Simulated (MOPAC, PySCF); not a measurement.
TTF `C1=CSC(=C2SC=CS2)S1`, neutral singlet in the gas phase. 

Cartesian coordinates (Å):
SMILES: C1(SC=CS1)=C1SC=CS1
```xyz
14

C     -3.2047     0.5024     0.3745
C     -3.1399    -0.8366     0.3226
S     -1.5605    -1.5805     0.1215
C     -0.6714    -0.0354     0.0738
C      0.6714     0.0354    -0.0738
S      1.7052    -1.4084    -0.2374
C      3.2047    -0.5024    -0.3745
C      3.1399     0.8366    -0.3226
S      1.5605     1.5805    -0.1215
S     -1.7052     1.4084     0.2374
H     -4.1249     1.0749     0.4964
H     -4.0001    -1.5029     0.3964
H      4.1249    -1.0749    -0.4964
H      4.0001     1.5029    -0.3964
```
Charge 0, multiplicity 1.

All levels are single points at this geometry (B3LYP-D3(BJ)/def2-SVP); Pople sets use spherical d functions. Orbital energies aren't observables, and empty levels follow the basis.

```json
[
 {"level": "PBE0-D3(BJ)/def2-SVP in PySCF", "HOMO (eV)": "-4.78", "LUMO (eV)": "-0.72", "gap (eV)": "4.05", "dipole (D)": "0.00", "vertical IE, Delta-SCF (eV)": "6.43"},
 {"level": "B3LYP/3-21G in PySCF", "HOMO (eV)": "-4.61", "LUMO (eV)": "-0.64", "gap (eV)": "3.97", "dipole (D)": "0.00", "vertical IE, Delta-SCF (eV)": "–"},
 {"level": "B3LYP/LANL2DZ in PySCF", "HOMO (eV)": "-4.71", "LUMO (eV)": "-0.67", "gap (eV)": "4.04", "dipole (D)": "0.00", "vertical IE, Delta-SCF (eV)": "–"},
 {"level": "M06-2X/6-31G* in PySCF", "HOMO (eV)": "-5.67", "LUMO (eV)": "0.06", "gap (eV)": "5.73", "dipole (D)": "0.00", "vertical IE, Delta-SCF (eV)": "–"},
 {"level": "PBE/6-31G* in PySCF", "HOMO (eV)": "-3.75", "LUMO (eV)": "-1.72", "gap (eV)": "2.02", "dipole (D)": "0.00", "vertical IE, Delta-SCF (eV)": "6.08"},
 {"level": "AM1 in MOPAC", "HOMO (eV)": "-7.48", "LUMO (eV)": "-0.36", "gap (eV)": "7.12", "dipole (D)": "0.00", "vertical IE, Delta-SCF (eV)": "–"}
]
```
